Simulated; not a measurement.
CH7GaSSi can be A, `[SiH3][CH2][GaH][SH]`, or B, `C[SiH2][S][GaH2]`.

Calculated with an electronic-structure code (gas phase, PBE0-D4/def2-TZVP geometries, no zero-point term in ΔE). CCSD(T)/CBS adds triple-zeta CCSD(T) − MP2 to the extrapolated MP2 energy (def2 sets, frozen cores). Functionals use def2-TZVPP. B3LYP here is the variant with VWN-RPA as its local correlation; programs differ in this. For Ga outer-core shells are correlated without core-valence functions, which leaves a few kJ/mol of doubt a bond. Scalar relativity is left out up to krypton. Each species was taken in one conformer, which may not be the lowest.

A:

```xyz
11

Si   -1.3473   -0.4327    0.6848
C    -0.4515    0.7126   -0.4872
Ga    1.2613   -0.0123   -1.1160
S     2.8824   -0.2727    0.3551
H    -0.5411   -0.6245    1.9211
H    -2.6810    0.1010    1.0749
H    -1.5495   -1.7678    0.0567
H    -0.2510    1.6535    0.0359
H    -1.0847    0.9333   -1.3507
H     1.6049   -0.4510   -2.5744
H     2.1576    0.1606    1.4001
```

B:

Z-matrix (Å, degrees):
```
C
Si 1 1.865
H 1 1.092 2 110.6
H 1 1.094 2 110.3 3 120.1
H 1 1.092 2 110.8 3 -120.2
S 2 2.145 1 112.0 3 56.1
H 2 1.487 1 110.1 3 178.7
H 2 1.486 1 110.5 3 -61.3
Ga 6 2.199 2 99.5 1 71.9
H 9 1.559 6 115.9 2 179.9
H 9 1.564 6 117.9 2 -0.2
```

(1) Which is lower in electronic energy at CCSD(T)/CBS, and by how much? (Best estimate.)

(2) Give E(B) − E(A) in kcal/mol with B3LYP-D4, CCSD(T)/def2-TZVPP, r2SCAN-D4, ωB97M-V, HF/def2-TZVPP, PBE0-D4, PBE-D4. (An estimate is asked.)

Largest T1 diagnostic: 0.013.

## Answers

(1) Computed: B, by 14.0 kcal/mol.

(2) The program gave: B3LYP-D4 -15.1, CCSD(T)/def2-TZVPP -13.5, r2SCAN-D4 -15.8, ωB97M-V -15.3, HF/def2-TZVPP -15.7, PBE0-D4 -15.7, PBE-D4 -15.4. None reverses the order clearly.

In def2-TZVPP, CCSD(T) changes the Hartree–Fock value by +2.2 kcal/mol (the triples alone add +0.0 kcal/mol) and MP2 changes it by +1.5 kcal/mol.

Wall times of runs on species here (11 atoms): PBE-D4/def2-TZVPP single point (2 runs), 2.6 to 4 s each on 2 to 4 threads; B3LYP-D4/def2-TZVPP single point (2 runs), 5.5 to 9 s each on 2 to 4 threads; wB97M-V/def2-TZVPP single point (2 runs), 13 to 19 s each on 2 to 4 threads; CCSD(T)/def2-TZVPP single point (2 runs), 6 s to 2.6 min each on 2 to 4 threads, plus one NVIDIA H100 GPU for one of the runs. They ran on AMD EPYC 7R13 or Arm Neoverse V2. The hosts and some GPUs were shared, and the program was a development build.
